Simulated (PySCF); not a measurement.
# Finite-field polarisability of Br²⁺ (bromine, charge +2)

[Ar] 3d10 4s2 4p3, high-spin 4S determinant. All numbers are calculated (PySCF 2.14, scalar relativity by spin-free X2C-1e, in aug-cc-pVQZ-DK (8s7p5d3f2g, 93 functions)). Frozen: [Ar] 3d10. Energy changes in a uniform field (μhartree):

| axis | F (au) | HF | MP2 | CCSD | CCSD(T) |
| --- | --- | --- | --- | --- | --- |
| x | 0.0049 | -100.721 | -99.265 | -99.311 | -99.304 |
| x | 0.0098 | -402.932 | -397.112 | -397.293 | -397.267 |

Question: Derive α along x at CCSD(T) from the two fields.

Answer: With ΔE = −αF²/2 − γF⁴/24, α = −(16 ΔE(F) − ΔE(2F))/(6F²) = 8.272 bohr³.

Question: And the mean polarisability at each level?

Answer: HF 8.390, MP2 8.268, CCSD 8.272, CCSD(T) 8.272 bohr³.
